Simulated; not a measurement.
A set of 12 reactions (substitution), with CCSD(T)/CBS values in kJ/mol:

```
                                                                                                                reaction     ΔE
`CC(C)(C)[CH2][Sn]([F])([F])[F]` + `[NH2][Zr]([F])([F])[F]` → `CC(C)(C)[NH][Zr]([F])([F])[F]` + `[CH3][Sn]([F])([F])[F]`   12.8
                                                        `[SiH3][CH]([SiH3])[GaH2]` + H₂S → `[SiH3]C([SiH3])S` + `[GaH3]`   81.7
                                                          `CC1(C)CCCC1` + `[NH2][Sn][SH]` → `C[S][Sn][NH2]` + `CC1CCCC1`   30.6
                                                                       `CC[CH2][GeH3]` + `OCF` → `CCOCF` + `[CH3][GeH3]`   23.2
                                                                          `Br/C=C/I` + `O[SiH3]` → `[SiH3]O/C=C\Br` + HI   27.4
                                                                        `C/C=C/C(F)(F)F` + CH₃OH → `C/C=C\OC` + `FC(F)F`   39.9
                                                                     `O[SiH2]C[SiH2]Cl` + H₂S → `O[SiH2]CS` + `[SiH3]Cl`   66.2
                                                               `COC(F)(F)Cl` + `[SiH3]OBS` → `CSBO[SiH3]` + `OC(F)(F)Cl`  -34.7
                                    `CN(C)BO` + `[O]=[W]([OH])([OH])([OH])[F]` → `C[O][W](=[O])([OH])([OH])[F]` + `CNBO`   18.8
                                                                                       `COC(N)F` + H₂S → `COC(F)S` + NH₃   28.8
                                                                                `FC1(Br)CC1` + HCl → `ClC1(Br)CC1` + H–F  -19.4
                                                                                 `CC(N)=[Se]` + H₂S → `CC(S)=[Se]` + NH₃   29.4
```

Gas-phase electronic energies from the program, PBE0-D4/def2-TZVP geometries. CCSD(T)/CBS is the MP2 limit (def2-TZVPP, def2-QZVPP) plus CCSD(T) − MP2 in def2-TZVPP, frozen cores. This one scheme is used for every species. Double bonds are as drawn, so ΔE can hold a change between cis and trans. Functionals use def2-TZVPP. B3LYP here is the variant with VWN-RPA as its local correlation; programs differ in this. def2 core potentials past Kr. For Br, Ga, Ge, I, Se, Sn, W, Zr outer-core shells are correlated without core-valence functions, which leaves a few kJ/mol of doubt a bond. Scalar relativity is left out up to krypton. Each species was taken in one conformer, which may not be the lowest.

**Question.** Give the mean, mean absolute and largest difference (level minus CCSD(T)/CBS, kJ/mol) for: PBE-D4, B3LYP-D4, ωB97X-V, B2PLYP, PBE, PBE0, B3LYP, MP2/def2-TZVPP, SCS-MP2/def2-TZVPP, CCSD/def2-TZVPP, CCSD(T)/def2-TZVPP, HF/def2-QZVPP, MP2/def2-QZVPP, HF/CBS(def2). (An estimate is asked.)

**Answer.** The program gave:
| level | mean | mean absolute | largest |
| --- | --- | --- | --- |
| PBE-D4 | -3.6 | 6.2 | 11.4 |
| B3LYP-D4 | -2.5 | 7.6 | 14.2 |
| ωB97X-V | -0.3 | 7.5 | 16.9 |
| B2PLYP | -2.1 | 6.6 | 12.6 |
| PBE | -3.7 | 7.4 | 16.4 |
| PBE0 | -1.7 | 6.9 | 14.4 |
| B3LYP | -2.7 | 10.4 | 22.6 |
| MP2/def2-TZVPP | -0.6 | 3.1 | -8.0 |
| SCS-MP2/def2-TZVPP | -1.2 | 2.4 | -5.7 |
| CCSD/def2-TZVPP | 1.2 | 4.9 | 10.5 |
| CCSD(T)/def2-TZVPP | 0.1 | 3.6 | 7.0 |
| HF/def2-QZVPP | 0.4 | 14.5 | 34.4 |
| MP2/def2-QZVPP | -0.7 | 3.8 | -12.1 |
| HF/CBS(def2) | 0.4 | 14.5 | 34.3 |

The largest T1 diagnostic in the set is 0.021, for `[O]=[W]([OH])([OH])([OH])[F]` (customary mark 0.02).

CCSD(T)/CBS is a level of theory with its own doubt, and the functionals carry their triple-zeta basis error, so these figures describe this set and don't rank the functionals.

Wall-clock times of runs on species here (2 to 21 atoms): PBE-D4/def2-TZVPP single point (44 runs), 0.2 to 13 s each on 2 to 5 threads, plus one NVIDIA H100 GPU for 5 of the runs; B3LYP-D4/def2-TZVPP single point (44 runs), 0.25 to 12 s each on 2 to 5 threads, plus one NVIDIA H100 GPU for 5 of the runs; wB97X-V/def2-TZVPP single point (44 runs), 0.4 to 13 s each on 2 to 5 threads, plus one NVIDIA H100 GPU for 5 of the runs; MP2/def2-QZVPP single point (35 runs), 3.8 to 39 s each on 2 to 5 threads, plus one NVIDIA H100 GPU for 5 of the runs; PBE0-D4/def2-TZVP relaxation (44 runs), 0.6 s to 2.4 min each on 2 to 5 threads, plus one NVIDIA H100 GPU for 5 of the runs; PBE0-D4/def2-TZVP vibrational analysis (35 runs), 1.2 s to 3.9 min each on 2 to 4 threads. They ran on various AMD EPYC, Arm Neoverse and Intel Xeon processors (where recorded). Some hosts and some GPUs were shared, and the program was a development build.
